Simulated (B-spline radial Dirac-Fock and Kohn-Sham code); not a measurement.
# Radiative decay of the 3p3/2 hole in Sg⁵⁺

System: Sg⁵⁺, 1s2 2s2 2p6 3s2 3p6 3d10 4s2 4p6 4d10 4f14 5s2 5p6 5d10 5f14 6s2 6p6 6d1 (predicted ground configuration).

Method: a relativistic independent-particle model: LDA orbitals of the hole state, radiative multipoles to third order, Auger rates from the Coulomb interaction with a continuum orbital, Dirac-Fock energies. Computed with a B-spline atomic structure program.

| line | multipole | energy (eV) | width (meV) | share (%) |
| --- | --- | --- | --- | --- |
| M3-M4 | E1 | 724.1 | 0.216 | 0.0659 |
| M3-M5 | E1 | 1065.8 | 6.76 | 2.07 |
| M3-N1 | E1 | 3914.8 | 54.3 | 16.6 |
| M3-N2 | E2 | 4140.4 | 0.214 | 0.0653 |
| M3-N3 | E2 | 4671.2 | 0.189 | 0.0576 |
| M3-N4 | E1 | 5020.7 | 23.5 | 7.17 |
| M3-N5 | E1 | 5111.3 | 169 | 51.5 |
| M3-N6 | E2 | 5572.3 | 0.576 | 0.176 |
| M3-N7 | E2 | 5597.6 | 3.44 | 1.05 |
| M3-O1 | E1 | 5758.2 | 14.9 | 4.54 |
| M3-O2 | E2 | 5856.1 | 0.0533 | 0.0163 |
| M3-O3 | E2 | 5998.2 | 0.0593 | 0.0181 |
| M3-O4 | E1 | 6142.2 | 5.99 | 1.83 |
| M3-O5 | E1 | 6163.3 | 44.4 | 13.5 |
| M3-P1 | E1 | 6266.8 | 3.28 | 1.00 |
| M3-O6 | E2 | 6330.0 | 0.0627 | 0.0192 |
| M3-O7 | E2 | 6333.6 | 0.383 | 0.117 |
| M3-P4 | E1 | 6365.8 | 0.0788 | 0.0241 |
| M3-P5 | E1 | 6367.7 | 0.586 | 0.179 |

The listed lines hold 100.0 % of the radiative rate. The radiative width is 0.328 eV in the length form and 0.327 eV in the velocity form; the two differ because the transition energies are not eigenvalue differences of the potential that gave the orbitals.
